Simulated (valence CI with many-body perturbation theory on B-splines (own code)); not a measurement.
**Ac LXXVII: calculated level list**

Computed by valence CI with perturbative core correlation (CI+MBPT): three valence electrons over a frozen Dirac-Fock core [Ne], radial functions for each j: 11 s, 11 p, 10 d, 8 f, 5 g, 2 h, with the one-electron correlation potential Σ1 (screened to all orders), the two-electron term Σ2, the three-electron term Σ3, Breit, model QED; selected single and double excitations, second order for the rest, scaled by the run's own slope (own B-spline code, finite nucleus).

No measured spectrum was set against this ion. As an estimate, large intervals hold to a few tenths of a per cent, small ones and those within an open d or f shell to about a per cent.

Levels 91 to 135 of 156, with energies above the lowest level, (3s^2 3p1/2) J=1/2. "Leading %" is the weight of the configuration and term that name the level; weights of strongly mixed levels are sums over their largest components and can fall short. In the jj column 3d3/2^4 stands for four electrons in 3d with j = 3/2. Lifetimes count E1, E2, E3, M1 and M2 decay at the calculated energies, and are blank where another channel may lead or the interval is too uncertain; long ones can be off by a factor of two.

| No. | Configuration | Term | J | E (× 10³ cm⁻¹) | Leading % | Lifetime | Second component | Leading jj |
| --- | --- | --- | --- | --- | --- | --- | --- | --- |
| 91 | 3p²3d | ²F | 5/2 | 27590 | 28 | 34.3 fs | 28 % 3p²3d ⁴D | 3p3/2^2 3d3/2 (98 %) |
| 92 | 3p²3d | ⁴P | 1/2 | 27604 | 50 | 33.1 fs | 24 % 3p²3d ²P | 3p3/2^2 3d3/2 (99 %) |
| 93 | 3p²3d | ²F | 7/2 | 27609 | 42 | 35.4 fs | 29 % 3p²3d ²G | 3p3/2^2 3d3/2 (100 %) |
| 94 | 3p²3d | ²D | 3/2 | 27819 | 70 | 34.8 fs | 13 % 3p²3d ⁴D | 3p3/2^2 3d3/2 (99 %) |
| 95 | 3p²3d | ²F | 7/2 | 28935 | 51 | 47.7 fs | 39 % 3p²3d ⁴D | 3p3/2^2 3d5/2 (100 %) |
| 96 | 3p²3d | ⁴F | 9/2 | 28936 | 65 | 49.2 fs | 35 % 3p²3d ²G | 3p3/2^2 3d5/2 (100 %) |
| 97 | 3p²3d | ²P | 1/2 | 29071 | 61 | 45.0 fs | 24 % 3p²3d ²S | 3p3/2^2 3d5/2 (99 %) |
| 98 | 3p²3d | ²D | 5/2 | 29253 | 74 | 47.3 fs | 17 % 3p²3d ⁴D | 3p3/2^2 3d5/2 (100 %) |
| 99 | 3p²3d | ²P | 3/2 | 29347 | 46 | 44.1 fs | 25 % 3p²3d ²D | 3p3/2^2 3d5/2 (99 %) |
| 100 | 3p²3d | ²D | 5/2 | 29383 | 52 | 44.9 fs | 22 % 3p²3d ⁴P | 3p3/2^2 3d5/2 (98 %) |
| 101 | 3p3d² | ⁴F° | 3/2 | 29643 | 30 | 36.2 fs | 27 % 3p3d² ⁴D° | 3p3/2 3d3/2^2 (100 %) |
| 102 | 3p3d² | ⁴F° | 5/2 | 29717 | 34 | 37.6 fs | 20 % 3p3d² ²F° | 3p3/2 3d3/2^2 (98 %) |
| 103 | 3p3d² | ²G° | 7/2 | 29723 | 35 | 38.8 fs | 27 % 3p3d² ²F° | 3p3/2 3d3/2^2 (99 %) |
| 104 | 3p3d² | ⁴D° | 1/2 | 29727 | 71 | 36.0 fs | 25 % 3p3d² ²P° | 3p3/2 3d3/2^2 (100 %) |
| 105 | 3p3d² | ²P° | 3/2 | 29999 | 37 | 36.4 fs | 19 % 3p3d² ⁴P° | 3p3/2 3d3/2^2 (98 %) |
| 106 | 3p3d² | ⁴G° | 9/2 | 31016 | 59 | 56.0 fs | 21 % 3p3d² ²G° | 3p3/2 3d3/2 3d5/2 (100 %) |
| 107 | 3p3d² | ⁴F° | 7/2 | 31074 | 32 | 53.5 fs | 23 % 3p3d² ⁴D° | 3p3/2 3d3/2 3d5/2 (100 %) |
| 108 | 3p3d² | ²H° | 11/2 | 31188 | 70 | 60.9 fs | 30 % 3p3d² ⁴G° | 3p3/2 3d3/2 3d5/2 (98 %) |
| 109 | 3p3d² | ⁴P° | 5/2 | 31204 | 49 | 52.4 fs | 34 % 3p3d² ⁴D° | 3p3/2 3d3/2 3d5/2 (100 %) |
| 110 | 3p3d² | ⁴D° | 3/2 | 31212 | 45 | 50.7 fs | 36 % 3p3d² ²D° | 3p3/2 3d3/2 3d5/2 (99 %) |
| 111 | 3p3d² | ²S° | 1/2 | 31213 | 42 | 50.3 fs | 26 % 3p3d² ⁴P° | 3p3/2 3d3/2 3d5/2 (100 %) |
| 112 | 3p3d² | ⁴D° | 5/2 | 31216 | 44 | 52.0 fs | 43 % 3p3d² ²F° | 3p3/2 3d3/2 3d5/2 (100 %) |
| 113 | 3p3d² | ²G° | 7/2 | 31269 | 40 | 54.6 fs | 23 % 3p3d² ⁴D° | 3p3/2 3d3/2 3d5/2 (100 %) |
| 114 | 3p3d² | ²G° | 7/2 | 31390 | 39 | 52.3 fs | 23 % 3p3d² ⁴F° | 3p3/2 3d3/2 3d5/2 (98 %) |
| 115 | 3p3d² | ²D° | 5/2 | 31406 | 50 | 50.7 fs | 17 % 3p3d² ⁴D° | 3p3/2 3d3/2 3d5/2 (98 %) |
| 116 | 3p3d² | ²P° | 3/2 | 31446 | 36 | 49.2 fs | 25 % 3p3d² ⁴S° | 3p3/2 3d3/2 3d5/2 (99 %) |
| 117 | 3p3d² | ²G° | 9/2 | 31446 | 72 | 54.6 fs | 18 % 3p3d² ²H° | 3p3/2 3d3/2 3d5/2 (100 %) |
| 118 | 3p3d² | ²D° | 3/2 | 31542 | 55 | 50.7 fs | 16 % 3p3d² ⁴P° | 3p3/2 3d3/2 3d5/2 (99 %) |
| 119 | 3p3d² | ²F° | 5/2 | 31595 | 70 | 51.1 fs | 18 % 3p3d² ²D° | 3p3/2 3d3/2 3d5/2 (99 %) |
| 120 | 3p3d² | ²P° | 1/2 | 31642 | 75 | 50.2 fs | 11 % 3p3d² ⁴D° | 3p3/2 3d3/2 3d5/2 (98 %) |
| 121 | 3d³ | ²D | 3/2 | 31957 | 42 | 39.3 fs | 39 % 3d³ ⁴F | 3d3/2^3 (99 %) |
| 122 | 3p3d² | ⁴G° | 11/2 | 32552 | 70 | 101 fs | 30 % 3p3d² ²H° | 3p3/2 3d5/2^2 (99 %) |
| 123 | 3p3d² | ²D° | 5/2 | 32675 | 50 | 89.9 fs | 21 % 3p3d² ⁴P° | 3p3/2 3d5/2^2 (99 %) |
| 124 | 3p3d² | ²F° | 7/2 | 32694 | 50 | 93.9 fs | 41 % 3p3d² ⁴D° | 3p3/2 3d5/2^2 (99 %) |
| 125 | 3p3d² | ⁴F° | 9/2 | 32726 | 54 | 89.6 fs | 41 % 3p3d² ²G° | 3p3/2 3d5/2^2 (100 %) |
| 126 | 3p3d² | ²P° | 1/2 | 32885 | 66 | 83.3 fs | 21 % 3p3d² ²S° | 3p3/2 3d5/2^2 (99 %) |
| 127 | 3p3d² | ²F° | 7/2 | 33033 | 52 | 82.2 fs | 20 % 3p3d² ⁴D° | 3p3/2 3d5/2^2 (99 %) |
| 128 | 3p3d² | ²D° | 5/2 | 33068 | 60 | 80.8 fs | 15 % 3p3d² ²F° | 3p3/2 3d5/2^2 (100 %) |
| 129 | 3p3d² | ²P° | 3/2 | 33069 | 67 | 87.5 fs | 10 % 3p3d² ²D° | 3p3/2 3d5/2^2 (100 %) |
| 130 | 3p3d² | ²P° | 3/2 | 33212 | 51 | 79.4 fs | 30 % 3p3d² ²D° | 3p3/2 3d5/2^2 (98 %) |
| 131 | 3d³ | ⁴F | 5/2 | 33396 | 79 | 57.4 fs | 19 % 3d³ ²D | 3d3/2^2 3d5/2 (100 %) |
| 132 | 3d³ | ⁴P | 3/2 | 33466 | 38 | 56.2 fs | 34 % 3d³ ⁴F | 3d3/2^2 3d5/2 (100 %) |
| 133 | 3d³ | ²H | 9/2 | 33480 | 50 | 62.1 fs | 40 % 3d³ ²G | 3d3/2^2 3d5/2 (100 %) |
| 134 | 3d³ | ²G | 7/2 | 33500 | 51 | 59.6 fs | 25 % 3d³ ⁴F | 3d3/2^2 3d5/2 (99 %) |
| 135 | 3d³ | ⁴P | 1/2 | 33529 | 56 | 55.4 fs | 44 % 3d³ ²P | 3d3/2^2 3d5/2 (100 %) |

Where two levels of one J and parity lie close, their mixing, g and order are uncertain.

The calculation behind this took 70 s on one thread of Intel Xeon Platinum 8488C (Sapphire Rapids). The host was shared, so the time is rough.
